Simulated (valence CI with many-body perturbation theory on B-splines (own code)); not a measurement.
**Mt XCVI: calculated level list**

Calculated by relativistic CI+MBPT: four valence electrons over a frozen Dirac-Fock core [Ne], a basis of 11 s, 11 p, 10 d, 8 f, 5 g, 2 h functions for each j, with the one-electron correlation potential Σ1 (screened to all orders), the two-electron term Σ2, the three-electron term Σ3, Breit, model QED; selected single and double excitations, second order for the rest, scaled by the run's own slope (own B-spline code, finite nucleus).

The last digits are not significant, and no measured levels were compared; by estimate large intervals hold to a few tenths of a per cent, small ones and those within an open d or f shell to about a per cent. Among the levels kept, up to 700 cm⁻¹ of a level comes from second order outside the variational space, and about a tenth of that is noise between levels of different J, which matters for small intervals.

Levels 1 to 45 of 177, with energies above the lowest level, (3s^2 3p1/2^2) J=0. "Leading %" is the weight of the configuration and term that name the level; weights of strongly mixed levels are sums over their largest components and can fall short, so below about 35 % the name and the second component can differ from the true leading terms, or belong to a minority configuration. In the jj column 3d3/2^4 stands for four electrons in 3d with j = 3/2. Lifetimes count E1, E2, E3, M1 and M2 decay at the calculated energies, and are blank where another channel may lead or the interval is too uncertain; long ones can be off by a factor of two.

| No. | Configuration | Term | J | E (× 10³ cm⁻¹) | Leading % | Second component | Lifetime | Leading jj |
| --- | --- | --- | --- | --- | --- | --- | --- | --- |
| 1 | 3s²3p² | ³P | 0 | 0.00 | 67 | 33 % 3s²3p² ¹S |  | 3s^2 3p1/2^2 (100 %) |
| 2 | 3s²3p² | ³P | 1 | 20591 | 100 |  | 11.3 ps | 3s^2 3p1/2 3p3/2 (100 %) |
| 3 | 3s²3p² | ¹D | 2 | 20693 | 66 | 34 % 3s²3p² ³P | 93.1 ps | 3s^2 3p1/2 3p3/2 (100 %) |
| 4 | 3s3p³ | ³P° | 2 | 23192 | 48 | 23 % 3s3p³ ⁵S° | 12.5 ps | 3s 3p1/2^2 3p3/2 (96 %) |
| 5 | 3s3p³ | ¹P° | 1 | 23462 | 22 | 20 % 3s3p³ ³D° | 63.3 fs | 3s 3p1/2^2 3p3/2 (68 %) |
| 6 | 3s²3p3d | ³F° | 2 | 23497 | 73 | 19 % 3s²3p3d ¹D° | 30.6 ps | 3s^2 3p1/2 3d3/2 (97 %) |
| 7 | 3s²3p3d | ³D° | 1 | 24236 | 35 | 22 % 3s²3p3d ¹P° | 4.16 fs | 3s^2 3p1/2 3d3/2 (68 %) |
| 8 | 3s3p²3d | ³D | 1 | 26171 | 49 | 33 % 3s3p²3d ⁵F | 6.74 ps | 3s 3p1/2^2 3d3/2 (100 %) |
| 9 | 3s3p²3d | ³D | 2 | 26279 | 30 | 16 % 3s3p²3d ³F | 5.80 ps | 3s 3p1/2^2 3d3/2 (100 %) |
| 10 | 3s²3p3d | ³P° | 2 | 27654 | 48 | 35 % 3s²3p3d ³D° | 339 fs | 3s^2 3p1/2 3d5/2 (100 %) |
| 11 | 3s²3p3d | ³F° | 3 | 27692 | 46 | 32 % 3s²3p3d ¹F° | 401 fs | 3s^2 3p1/2 3d5/2 (100 %) |
| 12 | 3s3p²3d | ³D | 3 | 30266 | 40 | 16 % 3s3p²3d ⁵D | 394 fs | 3s 3p1/2^2 3d5/2 (100 %) |
| 13 | 3s3p²3d | ³D | 2 | 30472 | 27 | 23 % 3s3p²3d ³F | 369 fs | 3s 3p1/2^2 3d5/2 (100 %) |
| 14 | 3s²3p² | ³P | 2 | 41419 | 66 | 33 % 3s²3p² ¹D | 2.77 ps | 3s^2 3p3/2^2 (99 %) |
| 15 | 3s²3p² | ¹S | 0 | 41688 | 66 | 32 % 3s²3p² ³P | 3.41 ps | 3s^2 3p3/2^2 (99 %) |
| 16 | 3s3p³ | ³D° | 2 | 43616 | 50 | 43 % 3s3p³ ⁵S° | 46.2 fs | 3s 3p1/2 3p3/2^2 (93 %) |
| 17 | 3s3p³ | ³D° | 3 | 43882 | 95 |  | 67.3 fs | 3s 3p1/2 3p3/2^2 (95 %) |
| 18 | 3s3p³ | ³P° | 0 | 43971 | 76 | 24 % 3s²3p3d ³P° | 49.0 fs | 3s 3p1/2 3p3/2^2 (76 %) |
| 19 | 3s3p³ | ¹D° | 2 | 44128 | 44 | 21 % 3s²3p3d ³D° | 22.4 fs | 3s 3p1/2 3p3/2^2 (58 %) |
| 20 | 3s3p³ | ³P° | 1 | 44177 | 22 | 20 % 3s²3p3d ³P° | 34.9 fs | 3s 3p1/2 3p3/2^2 (65 %) |
| 21 | 3s3p³ | ³P° | 1 | 44396 | 36 | 25 % 3s3p³ ³S° | 6.53 fs | 3s 3p1/2 3p3/2^2 (99 %) |
| 22 | 3s²3p3d | ³F° | 3 | 44619 | 49 | 38 % 3s²3p3d ¹F° | 9.79 fs | 3s^2 3p3/2 3d3/2 (95 %) |
| 23 | 3s²3p3d | ³P° | 0 | 44793 | 76 | 24 % 3s3p³ ³P° | 5.95 fs | 3s^2 3p3/2 3d3/2 (76 %) |
| 24 | 3s²3p3d | ³P° | 1 | 44798 | 35 | 26 % 3s²3p3d ³D° | 4.50 fs | 3s^2 3p3/2 3d3/2 (65 %) |
| 25 | 3s3p³ | ¹D° | 2 | 44824 | 33 | 28 % 3s²3p3d ³D° | 3.76 fs | 3s^2 3p3/2 3d3/2 (52 %) |
| 26 | 3s3p²3d | ⁵F | 2 | 46384 | 36 | 16 % 3s3p²3d ³F | 255 fs | 3s 3p1/2 3p3/2 3d3/2 (89 %) |
| 27 | 3s3p²3d | ⁵D | 0 | 46448 | 77 | 14 % 3s3p²3d ³P | 1.25 ps | 3s 3p1/2 3p3/2 3d3/2 (97 %) |
| 28 | 3s3p²3d | ⁵D | 1 | 46472 | 47 | 24 % 3s3p²3d ⁵F | 321 fs | 3s 3p1/2 3p3/2 3d3/2 (100 %) |
| 29 | 3s3p²3d | ⁵F | 3 | 46549 | 39 | 36 % 3s3p²3d ³F | 275 fs | 3s 3p1/2 3p3/2 3d3/2 (100 %) |
| 30 | 3s3p²3d | ³G | 4 | 46781 | 34 | 23 % 3s3p²3d ¹G | 3.50 ps | 3s 3p1/2 3p3/2 3d3/2 (99 %) |
| 31 | 3p⁴ | ³P | 2 | 46814 | 32 | 16 % 3p⁴ ¹D | 33.2 fs | 3s 3p1/2 3p3/2 3d3/2 (50 %) |
| 32 | 3s3p²3d | ³F | 2 | 46939 | 48 | 12 % 3s²3d² ³F | 20.9 fs | 3s 3p1/2 3p3/2 3d3/2 (82 %) |
| 33 | 3p⁴ | ¹S | 0 | 47030 | 35 | 18 % 3p⁴ ³P | 29.5 fs | 3p1/2^2 3p3/2^2 (53 %) |
| 34 | 3s3p²3d | ¹F | 3 | 47086 | 27 | 22 % 3s3p²3d ³G | 8.41 fs | 3s 3p1/2 3p3/2 3d3/2 (100 %) |
| 35 | 3s3p²3d | ³D | 1 | 47163 | 24 | 15 % 3s3p²3d ³P | 7.79 fs | 3s 3p1/2 3p3/2 3d3/2 (100 %) |
| 36 | 3s3p²3d | ³F | 3 | 47185 | 26 | 24 % 3s3p²3d ³G | 8.29 fs | 3s 3p1/2 3p3/2 3d3/2 (100 %) |
| 37 | 3s3p²3d | ³D | 1 | 47203 | 38 | 21 % 3s3p²3d ⁵P | 7.95 fs | 3s 3p1/2 3p3/2 3d3/2 (100 %) |
| 38 | 3s3p²3d | ³D | 2 | 47280 | 16 | 12 % 3p⁴ ³P | 5.50 fs | 3s 3p1/2 3p3/2 3d3/2 (81 %) |
| 39 | 3s²3d² | ³F | 2 | 47542 | 22 | 19 % 3s3p²3d ³F | 4.10 fs | 3s 3p1/2 3p3/2 3d3/2 (47 %) |
| 40 | 3s3p²3d | ³D | 1 | 47612 | 35 | 28 % 3s3p²3d ¹P | 3.99 fs | 3s 3p1/2 3p3/2 3d3/2 (100 %) |
| 41 | 3s²3d² | ³P | 0 | 47662 | 25 | 24 % 3p⁴ ¹S | 5.05 fs | 3s^2 3d3/2^2 (39 %) |
| 42 | 3s²3d² | ³F | 2 | 48062 | 32 | 16 % 3s3p²3d ³F | 2.75 fs | 3s 3p1/2 3p3/2 3d3/2 (48 %) |
| 43 | 3s²3p3d | ³F° | 4 | 48183 | 99 |  | 6.92 ps | 3s^2 3p3/2 3d5/2 (99 %) |
| 44 | 3s²3p3d | ¹D° | 2 | 48330 | 45 | 42 % 3s²3p3d ³P° | 449 fs | 3s^2 3p3/2 3d5/2 (99 %) |
| 45 | 3s²3d² | ³P | 0 | 48398 | 34 | 32 % 3s3p²3d ³P | 2.51 fs | 3s^2 3d3/2^2 (54 %) |

The ionisation energy to 3s²3p ²P°1/2 of the next ion comes out as 17916 eV (NIST: 17900 ± 400 eV (theoretical)). All 177 levels together are meant to be complete up to 73576 × 10³ cm⁻¹.

Cost: the calculation behind this took 3.5 min of wall time on one thread of Arm Neoverse N1. The host was shared, so the time is rough.
